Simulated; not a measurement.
Results of a calculation; reference values are marked as such.
Valence configurations of Bh (all share [Rn]). Code: a radial shooting solver on a logarithmic mesh with Libxc functionals. Model: scalar-relativistic Kohn-Sham, PBE, spin-polarised, spherical densities, finite nucleus; open shells are filled with parallel spins first (spin-orbit coupling, left out, can overturn this in heavy ions); Fermi nuclear charge, rms radius 5.97 fm (estimated from 0.836 A^(1/3) + 0.57 fm). Energies are relative to 5f14 6d5 7s2; eigenvalues in eV for spin up.

valence               E (eV)  moment (Bohr magnetons)    e(5f)    e(6d)   e(7p)    e(7s)
5f14 6d5 7s2           0.000                        5  -35.999   -5.297       -   -8.004
5f12 6d7 7s2          74.251                        5  -48.181   -6.864       -   -8.198
5f14 6d5 7s1 7p1       4.150                        7  -37.845   -7.096  -2.412   -9.595
5f12 6d7 7s1 7p1      79.748                        7  -50.169   -8.859  -2.427  -10.014
5f13 6d6 7s2          35.022                        5  -42.105   -6.121       -   -8.143
5f14 6d4 7s2 7p1       4.588                        5  -39.618   -7.821  -2.530   -9.901
5f13.5 6d5 7s2 7p0.5  18.033                        6  -40.797   -7.161  -2.009   -9.181
5f12.5 6d5 7s2 7p1.5  59.930                        8  -50.634  -10.985  -3.098  -11.444
5f14 6d5 7s1.5 7p0.5   2.134                        6  -36.974   -6.247  -1.971   -8.853
5f13.5 6d5.5 7s2      16.985                        5  -39.060   -5.723       -   -8.088

NIST lists [Rn] 5f14 6d5 7s2 as the ground configuration; this level of theory agrees among the configurations tried. The energies are those of spherical high-spin densities, not of single terms.

Run times: 10 timed runs behind this took 0.37 to 0.4 s of wall time each (median 0.39 s), on one thread (processor not recorded).
